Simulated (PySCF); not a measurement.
**Field gradients at the hydrogen positions**

Species: C3H8O3Si2.
Numbering: `[CH3:1][Si@H:2]1[O:3][CH2:4][C:5](=[O:6])[O:7][SiH2:8]1` (hydrogens: H9, H10, H11 on C1; H12 on Si2; H13, H14 on C4; H15, H16 on Si8)

Cartesian coordinates in Å at the GFN2-xTB level; atoms count from 1:
```xyz
16
C3H8O3Si2 angstrom
C      2.3687   -1.0629    0.3141
Si     0.8363   -0.4267   -0.5927
O     -0.3944   -1.0892    0.2678
C     -1.7415   -0.7566    0.1744
C     -2.1099    0.6762    0.5693
O     -3.1774    0.9215    1.0599
O     -1.2337    1.6252    0.3171
Si     0.2405    1.7962   -0.4366
H      3.2626   -0.7892   -0.2350
H      2.3499   -2.1447    0.3984
H      2.4547   -0.6545    1.3162
H      0.7852   -0.9692   -1.9684
H     -2.1051   -0.8938   -0.8545
H     -2.3055   -1.4291    0.8279
H      0.8934    2.7093    0.4994
H     -0.1315    2.4965   -1.6689
```

Level: PBE0/pcSseg-1 (PySCF, non-relativistic); Q(2H) = 0.00286 b; rigid geometry, the same for H and D, with no vibrational averaging.

Question: Rank these positions by the coupling χzz of a deuteron there, largest first.
A. H9 (methyl hydrogen)
B. H12 (Si–H hydrogen)
C. H13 (methylene hydrogen)
D. H15 (Si–H hydrogen)
E. H14 (methylene hydrogen)

Answer: A (220 kHz), E (194 kHz), C (189 kHz), D (109 kHz), B (99 kHz).

Tabulate Vzz, the asymmetry η and χzz = 234.96 MHz × Q × Vzz for every hydrogen position.

```csv
atom,bonded to,bond length (Å),Vzz (au),η,χzz (kHz)
H9,C1,1.084,0.3277,0.00,220
H10,C1,1.085,0.3254,0.01,219
H11,C1,1.086,0.3245,0.01,218
H12,Si2,1.480,0.1479,0.03,99
H13,C4,1.100,0.2817,0.06,189
H14,C4,1.094,0.2883,0.05,194
H15,Si8,1.462,0.1615,0.03,109
H16,Si8,1.465,0.1583,0.04,106
```

Average by the element that carries the hydrogen.

on C: 208 kHz over 5 positions, mean bond length 1.090 Å; on Si: 105 kHz over 3 positions, mean bond length 1.469 Å.

How does χzz go with the bond length over the 5 C–H bonds?

A straight-line fit has a slope of -21.5 kHz for each 0.01 Å, with a correlation coefficient of -0.98, over lengths from 1.084 to 1.100 Å. The longer bonds have the smaller couplings here.

Geometry: GFN2-xTB, one conformer, isolated molecule. GFN2-xTB bond lengths can be off by several hundredths of an ångström, more for odd bonds, and the gradients follow them. These gradients aren't converged with respect to the basis.

Run time: the PBE0/pcSseg-1 NMR shielding run behind this (16 atoms in its input) took 71 s (wall time) on one thread of Arm Neoverse N1, with a peak memory of 0.84 GiB. The host was shared with other jobs, which can slow a run.
